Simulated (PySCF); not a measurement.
## Distorted geometries of Ra(HCOO)2

Ra(HCOO)2 (singlet). PySCF 2.14.0, RKS TPSS, Ra CRENBL with ECP78, O def2-SVP, C def2-SVP, H def2-SVP; non-relativistic Hamiltonian with scalar-relativistic core potentials where named; density fitting; no spin-orbit coupling. Relaxed geometry:

```xyz
9

Ra    0.0000    0.0000    0.0000
O     0.7980    0.7980    2.4640
O    -0.7980   -0.7980    2.4640
C     0.0000    0.0000    3.0533
H     0.0000    0.0000    4.1732
O     0.7980   -0.7980   -2.4640
O    -0.7980    0.7980   -2.4640
C     0.0000    0.0000   -3.0533
H     0.0000    0.0000   -4.1732
```

**Question.** Order these distorted geometries by energy above the relaxed one, lowest first.
A.
```xyz
9

Ra   -0.0135   -0.0537   -0.0294
O     0.8374    0.8237    2.4753
O    -0.8892   -0.7940    2.4672
C     0.0214    0.0393    3.1061
H    -0.0251    0.0242    4.1032
O     0.7883   -0.8390   -2.4686
O    -0.7318    0.6981   -2.4392
C    -0.0298    0.0449   -3.0628
H     0.0423    0.0565   -4.1518
```
B.
```xyz
9

Ra    0.0154   -0.0062   -0.0506
O     0.7964    0.7612    2.4614
O    -0.7430   -0.7740    2.4705
C    -0.0344   -0.0358    3.1100
H    -0.0208    0.0386    4.1713
O     0.7585   -0.8498   -2.4564
O    -0.7851    0.8398   -2.5090
C    -0.0106    0.0023   -3.0327
H     0.0236    0.0239   -4.1644
```
C.
```xyz
9

Ra    0.0066   -0.0094   -0.0069
O     0.7917    0.7873    2.4715
O    -0.8154   -0.8144    2.5281
C    -0.0249   -0.0202    3.0027
H    -0.0002    0.0369    4.1957
O     0.8470   -0.7269   -2.4411
O    -0.7670    0.7792   -2.5203
C    -0.0022   -0.0032   -3.0695
H    -0.0356   -0.0292   -4.1601
```

**Answer.** C (0.34 eV), B (0.38 eV), A (1.37 eV).

**Question.** Which forces (eV/Å) act in the one that lies 0.34 eV up?

**Answer.** 
```
Ra  -0.07  0.03 -0.04
O    0.14  0.07 -1.31
O   -1.80 -1.88 -2.28
C    1.78  1.97  4.88
H   -0.09 -0.15 -1.34
O    0.15 -0.36 -0.25
O   -2.24  2.05  1.54
C    1.95 -1.34 -0.22
H    0.17 -0.38 -0.98
```
Forces carry noise of the integration grid, about 0.01 to 0.03 eV/Å.

No frequency check is given that shows the relaxed geometry to be a minimum.

Cost: 4 timed runs behind this (inputs of 9 atoms) took 5.1 to 30 s of wall time each, on 4 threads of Arm Neoverse V1. The hosts were shared with other jobs, which can slow a run.
